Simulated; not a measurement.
Atom: rhodium atom, Rh, charge 0, multiplicity 4.

Quantity: ionisation energy (to the triplet state of charge +1; each state is the SCF solution reached for its spin), in eV. Valence correlation only, unless marked. UHF or UKS for open shells. Spin-orbit coupling is left out. Frozen are the shells of the preceding noble gas and the d and f shells that filled before the atom's block. Past Kr the def2 sets carry scalar-relativistic core potentials. Basis-set limits of correlation are two-point, X^-3; Hartree-Fock from the larger set.

```tsv
level	program	ionisation energy (eV)
HF/def2-TZVPPD	unnamed code	6.31
HF/def2-QZVPPD	unnamed code	6.31
PBE/def2-TZVPD	unnamed code	7.88
CAM-B3LYP/def2-TZVPD	unnamed code	7.57
```

### Question
What does CCSD(T)/CBS(def2-TZVPPD,def2-QZVPPD) give?

### Answer
7.37 eV
